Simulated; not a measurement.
The nobelium ion No2+, configuration [Rn] 5f13.5 7p0.5 (fractional occupations, a model configuration).

Calculated with a radial shooting solver on a logarithmic mesh with Libxc functionals: scalar-relativistic Kohn-Sham, revPBE, spin-polarised, spherical densities, point nucleus; open shells are filled with parallel spins first (spin-orbit coupling, left out, can overturn this in heavy ions).

Energy parts (hartree):
part                       energy
total                 -36592.2817
kinetic                45548.2180
electron-nucleus      -94908.8284
Hartree                13340.7346
exchange-correlation    -572.4059

Orbitals (lengths in bohr, moments of r in powers of bohr; r(max) is where P^2 peaks; r(90%) holds 90 % of the orbital's charge):
orbital  occ.  eigenvalue (hartree)  r(90%)   <1/r>    r(max)      <r^2>
1s up       1             -5530.705  0.0217   151.4  0.006595  0.0001914
1s down     1             -5530.705  0.0217   151.4  0.006595  0.0001914
2s up       1             -1078.059  0.0763   35.68   0.04071   0.002822
2s down     1             -1078.059  0.0763   35.68   0.04071   0.002822
2p up       3             -855.2462  0.0770   27.63   0.03613   0.002707
2p down     3             -855.2460  0.0770   27.63   0.03613   0.002707
3s up       1             -281.2027   0.185   12.96    0.1163    0.01817
3s down     1             -281.1998   0.185   12.96    0.1163    0.01817
3p up       3             -220.8625   0.199   10.75    0.1221    0.02052
3p down     3             -220.8594   0.199   10.75    0.1221    0.02052
3d up       5             -177.3710   0.188   9.832    0.1004    0.01727
3d down     5             -177.3685   0.188   9.832    0.1004    0.01727
4s up       1             -76.17989   0.385   5.674    0.2580    0.08211
4s down     1             -76.17802   0.385   5.674    0.2580    0.08211
4p up       3             -56.59815   0.426   4.814    0.2815    0.09939
4p down     3             -56.59663   0.426   4.814    0.2815    0.09939
4d up       5             -40.01986   0.450   4.337    0.2840     0.1073
4d down     5             -40.01813   0.450   4.337    0.2840     0.1073
4f up       7             -23.47188   0.451   3.996    0.2421     0.1005
4f down     7             -23.46910   0.451   3.996    0.2421     0.1005
5s up       1             -18.14198   0.767   2.635    0.5228     0.3316
5s down     1             -18.13368   0.767   2.636    0.5227     0.3316
5p up       3             -11.84009   0.881   2.217    0.5885     0.4331
5p down     3             -11.82965   0.881   2.217    0.5884     0.4330
5d up       5              -6.11200    1.04   1.865    0.6544     0.5815
5d down     5              -6.10014    1.04   1.865    0.6543     0.5814
5f up       7              -0.92397    1.64   1.301    0.7827      1.287
5f down   6.5              -0.91229    1.64   1.300    0.7826      1.290
6s up       1              -3.05773    1.70   1.113     1.092      1.601
6s down     1              -3.04723    1.70   1.112     1.092      1.603
6p up       3              -1.61944    2.21  0.8438     1.343      2.634
6p down     3              -1.61114    2.21  0.8433     1.344      2.635
6d up       0              -0.54705    3.88  0.5020     1.985      7.393
6d down     0              -0.53790    3.81  0.5056     1.979      7.204
7s up       0              -0.64973    4.44  0.4049     2.743      10.69
7s down     0              -0.63851    4.37  0.4086     2.744      10.43
7p up     0.5              -0.42402    5.94  0.2981     3.756      19.22

The highest occupied level is 7p up at -11.538 eV. The configuration is held as typed, so some empty levels lie below it. The density falls to 0.001 e/bohr^3 at r = 3.93 bohr.

Cost: the run behind this took 0.4 s of wall time on one thread (processor not recorded).
